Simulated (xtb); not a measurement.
xtb input:

```bash
xtb mol.xyz --gfn 2 --sp --chrg -1 --uhf 1
```
mol.xyz:
```
2

Cu    -0.00000000    -0.00000000    -0.44364752
F      0.00000000     0.00000000     1.42953089
```

Question: Predict the final energy.

Answer: -8.74881 Eh (GFN2-xTB).
